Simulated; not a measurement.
Values are calculated unless marked as measured or tabulated.
Q: Isoelectronic series with 16 electrons, all held in the configuration [Ne] 3s2 3p4, which need not be the ground one along the series. Level of theory: scalar-relativistic Kohn-Sham, r2SCAN, spin-polarised, spherical densities, finite nucleus; open shells are filled with parallel spins first (spin-orbit coupling, left out, can overturn this in heavy ions); meta-GGA in the generalised Kohn-Sham scheme; Fermi nuclear charge, rms radius of each element as measured or else 0.836 A^(1/3) + 0.57 fm (a radial shooting solver on a logarithmic mesh with Libxc functionals). Total energies (hartree) and orbital eigenvalues (eV) (* marks an orbital that is empty in some or all of the ions):

| ion | E (hartree) | 4s up* | 3d down* | 3d up* | 3p down | 3p up |
|---|---|---|---|---|---|---|
| Os60+ | -13272.6150 | -3631.951 | -5997.913 | -6021.560 | -6425.263 | -6454.548 |
| Ir61+ | -13668.5166 | -3755.789 | -6193.016 | -6217.045 | -6635.061 | -6664.811 |
| Pt62+ | -14071.6367 | -3882.107 | -6391.314 | -6415.728 | -6848.546 | -6878.762 |
| Au63+ | -14482.1254 | -4010.946 | -6592.812 | -6617.613 | -7065.738 | -7096.422 |
| Hg64+ | -14900.0495 | -4142.334 | -6797.516 | -6822.705 | -7286.661 | -7317.813 |
| Pb66+ | -15758.7366 | -4412.914 | -7216.565 | -7242.538 | -7739.783 | -7771.877 |
| Bi67+ | -16199.7159 | -4552.179 | -7430.922 | -7457.290 | -7972.029 | -8004.596 |
| Po68+ | -16648.5713 | -4694.138 | -7648.510 | -7675.275 | -8208.096 | -8241.137 |
| At69+ | -17105.6121 | -4838.868 | -7869.332 | -7896.497 | -8448.006 | -8481.523 |
| Rn70+ | -17570.4178 | -4986.306 | -8093.403 | -8120.970 | -8691.792 | -8725.787 |
| Fr71+ | -18043.8814 | -5136.641 | -8320.718 | -8348.690 | -8939.467 | -8973.940 |
| Ra72+ | -18525.7458 | -5289.843 | -8551.289 | -8579.669 | -9191.062 | -9226.016 |
| Ac73+ | -19016.4695 | -5446.021 | -8785.119 | -8813.909 | -9446.598 | -9482.034 |
| Th74+ | -19515.4025 | -5605.069 | -9022.226 | -9051.429 | -9706.115 | -9742.035 |
| Pa75+ | -20023.9910 | -5767.291 | -9262.599 | -9292.217 | -9969.619 | -10006.03 |
| U76+ | -20540.6968 | -5932.405 | -9506.268 | -9536.304 | -10237.16 | -10274.06 |
| Np77+ | -21067.8587 | -6100.901 | -9753.211 | -9783.668 | -10508.74 | -10546.13 |

Estimate the row of Tl65+.

A: E (hartree) -15325.5636; 4s up* -4276.313; 3d down* -7005.432; 3d up* -7031.011; 3p down -7511.334; 3p up -7542.957.

Time and hardware: 18 timed runs behind this took 0.11 to 0.12 s of wall time each (median 0.11 s), on one thread (processor not recorded).
